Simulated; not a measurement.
All values below come from frozen-core CCSD(T)/cc-pVTZ // PBE0-D4/def2-TZVP.

Input:
```yaml
crystal:
  periodic: [false, false, false]
  atoms:
    - { symbol: C, position_ang: [-1.968406, -0.019558, -0.313542] }
    - { symbol: C, position_ang: [-0.770653, 0.194522, 0.234103] }
    - { symbol: N, position_ang: [0.434639, 0.283154, -0.422242] }
    - { symbol: C, position_ang: [1.642905, -0.092586, 0.26916] }
    - { symbol: H, position_ang: [-2.091303, -0.20322, -1.375491] }
    - { symbol: H, position_ang: [-2.858997, 0.011706, 0.297228] }
    - { symbol: H, position_ang: [-0.688592, 0.367787, 1.304862] }
    - { symbol: H, position_ang: [0.400524, -0.003202, -1.388607] }
    - { symbol: H, position_ang: [1.679962, 0.417473, 1.234448] }
    - { symbol: H, position_ang: [2.511988, 0.230305, -0.306269] }
    - { symbol: H, position_ang: [1.730426, -1.172576, 0.454375] }
basis:
  gaussian: { orbitals: cc-pVTZ }
correlation:
  method: ccsd_t
```

Output:

```
Functional definition: HF
1233 factors; integrals over basis functions are off by at most 1.2e-3 eV
mean field evaluation 1: about -4681.7467 eV, gradient 3.3e1 eV
mean field evaluation 2: about -4681.7511 eV, gradient 3.3e1 eV
mean field evaluation 4: about -4684.6167 eV, gradient 3.3e0 eV
mean field evaluation 8: about -4684.6544 eV, gradient 4.7e-4 eV
mean field evaluation 16: about -4684.6510 eV, gradient 2.9e-1 eV
mean field -4684.65443128 eV, -172.1578749768 hartree, gradient 2.4e-6 eV, S^2 0.000000; 0 other end points of the search recorded, 0 dependent functions left out
4 core orbitals not correlated
reference -4684.65443128 eV, -172.1578749768 hartree; 12, 12 occupied and 202, 202 virtual orbitals, 1233 factors
second order -19.52850274 eV of doubles, -0.00000000 eV of singles
cycle   1  -19.93730133 eV  change   -4.1e-1 eV  update   9.0e-2
cycle   2  -20.41724810 eV  change   -4.8e-1 eV  update   2.7e-2
cycle   3  -20.51713638 eV  change   -1.0e-1 eV  update   1.4e-2
cycle   4  -20.51089698 eV  change    6.2e-3 eV  update   3.6e-3
cycle   5  -20.51066293 eV  change    2.3e-4 eV  update   1.6e-3
cycle   6  -20.51096985 eV  change   -3.1e-4 eV  update   4.4e-4
cycle   7  -20.51074203 eV  change    2.3e-4 eV  update   1.7e-4
cycle   8  -20.51070689 eV  change    3.5e-5 eV  update   6.1e-5
cycle   9  -20.51071505 eV  change   -8.2e-6 eV  update   2.4e-5
perturbative correction -0.86236226 eV, -0.0316912285 hartree
Total energy: -4706.02750859 eV, -172.9433210808 hartree
```

Cost: around 2.3 core-minutes (rough).
